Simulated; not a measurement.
Values are calculated unless marked as measured or tabulated.
Species: the lanthanum ion La3+. Configuration: [Kr] 4d10 5s2 5p4 6p2 (not the ground configuration).

Code: a radial shooting solver on a logarithmic mesh with Libxc functionals. Model: Dirac Kohn-Sham, PBEsol, spin-unpolarised, spherical densities, finite nucleus; open shells are shared between the two j in proportion to 2j + 1; Fermi nuclear charge, rms radius 4.855 fm.

Energy parts (eV):
part                      energy
total                 -231030.62
kinetic                247208.04
electron-nucleus      -560244.09
Hartree                 87428.42
exchange-correlation    -5422.98

Orbitals (lengths in bohr, moments of r in powers of bohr):
orbital,occ.,eigenvalue (eV),<r^2>,small-component weight
1s1/2,2,-38735.23,0.0008543,4.44e-02
2s1/2,2,-6195.629,0.01357,9.61e-03
2p1/2,2,-5846.322,0.009964,9.65e-03
2p3/2,4,-5433.479,0.01123,9.09e-03
3s1/2,2,-1354.091,0.09293,2.92e-03
3p1/2,2,-1206.697,0.08775,2.87e-03
3p3/2,4,-1126.235,0.09538,2.71e-03
3d3/2,4,-867.7157,0.07848,2.59e-03
3d5/2,6,-850.4925,0.08065,2.55e-03
4s1/2,2,-302.3025,0.4824,8.98e-04
4p1/2,2,-248.0261,0.5165,8.34e-04
4p3/2,4,-230.8199,0.5583,7.84e-04
4d3/2,4,-141.7150,0.6682,6.44e-04
4d5/2,6,-138.7165,0.6848,6.31e-04
5s1/2,2,-72.0326,2.507,2.21e-04
5p1/2,1.33333,-56.2088,3.018,1.86e-04
5p3/2,2.66667,-53.2156,3.247,1.75e-04
6p1/2,0.666667,-20.4673,14.39,4.94e-05
6p3/2,1.33333,-19.8079,15.17,4.74e-05

The highest occupied level is 6p3/2 at -19.808 eV. The electron density at the nucleus is 3.512e+05 e/bohr^3.

Time and hardware: the run behind this took 0.19 s (wall time) on one thread (processor not recorded).
